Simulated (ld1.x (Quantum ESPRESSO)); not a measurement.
# Co (Z = 27): ultrasoft pseudisation with PBE, scalar-relativistic reference atom.

cobalt, ultrasoft, made with ld1.x (Quantum ESPRESSO) 7.5 (PBE, scalar-relativistic). Core [Ar], reference 3d7 4s2 4p0. Waves: 4s (bound): rcut 1.75, rcutus 1.95 bohr; 4s channel at 4.15 Ry: rcut 1.75, rcutus 1.95 bohr; 4p (bound, empty): rcut 3.60, rcutus 4.05 bohr; 4p channel at 3.25 Ry: rcut 3.60, rcutus 4.05 bohr; 3d (bound): rcut 1.00, rcutus 1.35 bohr; 3d channel at -0.05 Ry: rcut 1.00, rcutus 1.35 bohr. Local part: all-electron potential smoothed inside 1.95 bohr (lloc = -1). Core correction: Bessel-smoothed model core inside 1.30 bohr. Augmentation charge: PSQ, inside the norm-conserving radii.

All-electron outer shells of the reference configuration (PBE, scalar-relativistic, ld1.x):

| shell | level (eV) | outermost node (bohr) | outermost maximum (bohr) |
| --- | --- | --- | --- |
| 3s | -102.40 | 0.31 | 0.66 |
| 3p | -65.64 | 0.28 | 0.68 |
| 3d | -8.20 | – | 0.66 |
| 4s | -5.47 | 0.96 | 2.32 |
| 4p | -1.28 | 1.05 | 3.25 |

Results:

| Item | Value |
| --- | --- |
| Cutoffs needed | 60 Ry and 100 Ry (the cutoffs (Ry, on a coarse ladder) from which the occupation-weighted sum of valence levels, in a spherical-Bessel basis at the reference potential, stays within 10 and 1 mRy of its value at 400 Ry) |
| Ghost test | no extra level below or beside the all-electron valence levels (s, p, d, f tested) (spherical-Bessel basis up to 400 Ry, 20 bohr box) |
| Configuration tests | 1 of 7 tests not solved or not reliable; not counted: 3d8 4s1 4p0 (solver errors, printed error -805 eV) |
| Lowest eigenvalue of the overlap operator | 0.62 (s channel) |
| Density cutoff estimated by the generator | 401 Ry |

Generation and tests took about 1.4 s on one core of a shared server CPU.
